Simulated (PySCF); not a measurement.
# Finite-field polarisability of Cl²⁺ (chlorine, charge +2)

[Ne] 3s2 3p3, high-spin 4S determinant. Calculation: PySCF 2.14, in dyall-av2z (13s9p2d, 50 functions); the non-relativistic Hamiltonian (point nucleus). Frozen: [Ne]. Energy changes in a uniform field (μhartree):

```
axis  F (au)        HF       MP2      CCSD   CCSD(T)
   x  0.0058  -100.931   -96.118   -95.283   -95.374
   x  0.0116  -403.741  -384.499  -381.161  -381.522
```

Problem. Derive α along x at CCSD(T) from the two fields.

Solution. With ΔE = −αF²/2 − γF⁴/24, α = −(16 ΔE(F) − ΔE(2F))/(6F²) = 5.670 bohr³.

Problem. And the mean polarisability at each level?

Solution. HF 6.001, MP2 5.714, CCSD 5.665, CCSD(T) 5.670 bohr³.

A double-zeta set is small for polarisabilities.
